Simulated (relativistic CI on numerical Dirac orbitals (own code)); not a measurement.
**U LXXX: what numerical and physical settings do to a radial Dirac CI calculation**

Reference input:

```
atom U  Z=92  charge=79  electrons=13
nucleus A=238  rms_radius_fm=5.8571
hamiltonian dirac-coulomb  breit=on  qed=on  c_scale=1
orbitals kli  potential=per-configuration
slater_scale 1
correlation none
mixing on
grid step=0.0125 r_max=2
scf mixing=0.4 start=green max_iterations=150 tolerance=2e-08 node_fill=0.05
configurations
  [Ne] 3s2 3p
  [Ne] 3s2 3d
  [Ne] 3s 3p2
  [Ne] 3p3
  [Ne] 3s 3p 3d
end
```

Computed lowest total energy -19428.91110 Ha, first excitation 1970561.3 cm⁻¹, 40 SCF steps. Runs with settings changed; * marks those that are bad on purpose (the QED terms keep the true α when c is scaled):

| Changed | Outcome | Lowest level | ΔE (Ha) | First excitation (cm⁻¹) | SCF steps | Message |
| --- | --- | --- | --- | --- | --- | --- |
| Slater scale 1.2 | converged | 3s2 3p 2P°_1/2 | -0.0444 | 1984213.2 | 40 |  |
| QED terms off | converged | 3s2 3p 2P°_1/2 | -25.8 | 2053308.8 | 40 |  |
| grid step 0.02, speed of light × 10, Breit term off | converged | 3s2 3p 2P°_1/2 | 2130 | 62102.1 | 40 |  |
| SCF mixing 1.3 * | converged | 3s2 3p 2P°_1/2 | -4.05e-09 | 1970561.3 | 36 |  |
